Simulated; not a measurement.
All-electron atom: Hs5+ in [Rn] 5f14 6d3.

All-electron calculation, Dirac Kohn-Sham, OLYP, spin-unpolarised, spherical densities, finite nucleus; open shells fill j = l - 1/2 first; Fermi nuclear charge, rms radius 5.97 fm (estimated from 0.836 A^(1/3) + 0.57 fm). Program: a radial shooting solver on a logarithmic mesh with Libxc functionals.

Energy parts (hartree):
total: -42868.5613
kinetic: 58849.7081
electron-nucleus: -116334.4707
Hartree: 15279.9515
exchange-correlation: -663.7502

Orbitals (lengths in bohr, moments of r in powers of bohr; <r^-3> diverges for s and p1/2):
| orbital | occ. | eigenvalue (hartree) | <r> | <1/r> | <r^-3> | small-component weight |
|---|---|---|---|---|---|---|
| 1s1/2 | 2 | -6376.485 | 0.01052 | 169.8 | - | 1.88e-01 |
| 2s1/2 | 2 | -1274.791 | 0.04319 | 44.90 | - | 4.59e-02 |
| 2p1/2 | 2 | -1239.924 | 0.03387 | 45.28 | - | 4.64e-02 |
| 2p3/2 | 4 | -915.4607 | 0.04654 | 27.52 | 64350 | 3.60e-02 |
| 3s1/2 | 2 | -339.4025 | 0.1139 | 15.89 | - | 1.61e-02 |
| 3p1/2 | 2 | -322.5595 | 0.1056 | 15.89 | - | 1.61e-02 |
| 3p3/2 | 4 | -244.7564 | 0.1282 | 11.16 | 17180 | 1.30e-02 |
| 3d3/2 | 4 | -218.3502 | 0.1095 | 11.06 | 3108 | 1.29e-02 |
| 3d5/2 | 6 | -204.4338 | 0.1157 | 10.30 | 2135 | 1.23e-02 |
| 4s1/2 | 2 | -96.20053 | 0.2446 | 6.787 | - | 6.19e-03 |
| 4p1/2 | 2 | -88.07365 | 0.2404 | 6.702 | - | 6.11e-03 |
| 4p3/2 | 4 | -66.22525 | 0.2822 | 5.087 | 4946 | 4.92e-03 |
| 4d3/2 | 4 | -53.52594 | 0.2740 | 4.920 | 869.3 | 4.69e-03 |
| 4d5/2 | 6 | -49.85845 | 0.2854 | 4.650 | 576.6 | 4.44e-03 |
| 4f5/2 | 6 | -33.13793 | 0.2652 | 4.431 | 154.9 | 4.09e-03 |
| 4f7/2 | 8 | -32.07492 | 0.2706 | 4.330 | 141.3 | 3.98e-03 |
| 5s1/2 | 2 | -25.40022 | 0.4879 | 3.123 | - | 2.29e-03 |
| 5p1/2 | 2 | -21.85060 | 0.4976 | 3.018 | - | 2.18e-03 |
| 5p3/2 | 4 | -15.78236 | 0.5820 | 2.390 | 1365 | 1.70e-03 |
| 5d3/2 | 4 | -10.60404 | 0.6218 | 2.181 | 213.0 | 1.46e-03 |
| 5d5/2 | 6 | -9.72721 | 0.6483 | 2.069 | 138.1 | 1.36e-03 |
| 6s1/2 | 2 | -5.89941 | 1.022 | 1.354 | - | 6.31e-04 |
| 6p1/2 | 2 | -4.69428 | 1.100 | 1.243 | - | 5.43e-04 |
| 5f5/2 | 6 | -3.74623 | 0.7872 | 1.658 | 25.34 | 9.21e-04 |
| 5f7/2 | 8 | -3.57908 | 0.8067 | 1.614 | 22.60 | 8.82e-04 |
| 6p3/2 | 4 | -3.52608 | 1.320 | 0.9875 | 249.6 | 3.80e-04 |
| 6d3/2 | 3 | -2.12473 | 1.656 | 0.7720 | 26.68 | 2.37e-04 |
| 6d5/2 | 0 | -2.01684 | 1.736 | 0.7323 | 16.93 | 2.16e-04 |

The highest occupied level is 6d3/2 at -57.817 eV. Summed over all electrons, <r^2> = 42.77 bohr^2, which gives a Langevin (diamagnetic) susceptibility term of -33.9 x 10^-6 cm^3/mol. For comparison, the ionisation energy in NIST's Atomic Spectra Database is 64.0 eV (semi-empirical). In exact Kohn-Sham theory the highest level is minus the ionisation energy, but local and semilocal functionals leave it too shallow, through self-interaction and a potential that decays too fast; potentials with the right tail come closer.

Beside tabulated values, note that spin-unpolarised runs miss the spin-polarisation part of the exchange energy of open shells.

The calculation behind this needed 0.2 s of wall time on one thread (processor not recorded).
